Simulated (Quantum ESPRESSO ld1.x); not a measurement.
All-electron atom: Cf75+ in [Ar] 3d5. Method: Dirac Kohn-Sham, LDA (Slater exchange, VWN5 correlation), spin-unpolarised, spherical densities, point nucleus; open shells fill j = l - 1/2 first; computed with ld1.x of Quantum ESPRESSO 7.5.

Spin-orbit splittings of the eigenvalues, e(l+1/2) - e(l-1/2), with zeta = 2 splitting/(2l+1) and mean radii in bohr:

| shell | occ. | splitting (eV) | zeta (eV) | <r> j=l-1/2 | <r> j=l+1/2 |
|---|---|---|---|---|---|
| 2p | 6 | 5320 | 3547 | 0.04080 | 0.05174 |
| 3p | 6 | 1367 | 911.1 | 0.1199 | 0.1373 |
| 3d | 5 | 278.2 | 111.3 | 0.1170 | 0.1221 |

The run behind this took 0.61 s on one thread (processor not recorded).
